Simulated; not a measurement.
Basis sets compared for Gd(CH2SiH3)3 (C₃H₁₅GdSi₃). The state is a octet with charge 0. Geometry r2SCAN-D4/def2-SVP. The program on 6 threads of Intel Xeon 6975P-C on a shared host; times are rough, and most runs start from earlier orbitals.

```xyz
22

Gd    0.1842    0.1892    0.2874
C    -1.9349    0.6074   -0.7309
Si   -2.0646    2.2704    0.0326
H    -1.8615    0.6337   -1.8331
H    -2.7358   -0.0883   -0.4271
H    -0.7380    2.3818    0.8537
H    -1.9831    3.4657   -0.8592
H    -3.1021    2.4749    1.0872
C     1.8491   -0.0549   -1.3620
Si    1.2408   -0.7812   -2.9647
H     2.3863    0.8953   -1.5594
H     2.5803   -0.7563   -0.9040
H     0.3370   -1.9533   -2.6895
H     0.4274    0.2220   -3.7290
H     2.2993   -1.2879   -3.9037
C     0.0851   -1.7339    1.7036
Si    0.6666   -0.7917    3.1676
H    -0.9612   -2.0794    1.7910
H     0.7316   -2.5896    1.4448
H     2.0580   -1.0764    3.6296
H     0.7793    0.6687    2.6254
H    -0.2437   -0.6163    4.3396
```

In the def2 sets Gd takes a core potential; there is no spin–orbit coupling.

```csv
level,functions,energy (Eh),HOMO (eV),LUMO (eV),wall time
PBE-D4/def2-SVP,248,-1756.4261,-5.32,-3.23,3.9 s
PBE0-D4/def2-SVP,248,-1756.4618,-6.52,-1.47,7 s
```

Problem. Estimate the rows for PBE-D4/def2-TZVP, PBE0-D4/def2-TZVP.

Solution. 
```json
{"level": "PBE-D4/def2-TZVP", "functions": "386", "energy (Eh)": "-1756.8913", "HOMO (eV)": "-5.42", "LUMO (eV)": "-3.37", "wall time": "7 s"}
{"level": "PBE0-D4/def2-TZVP", "functions": "386", "energy (Eh)": "-1756.9149", "HOMO (eV)": "-6.56", "LUMO (eV)": "-1.57", "wall time": "20 s"}
```
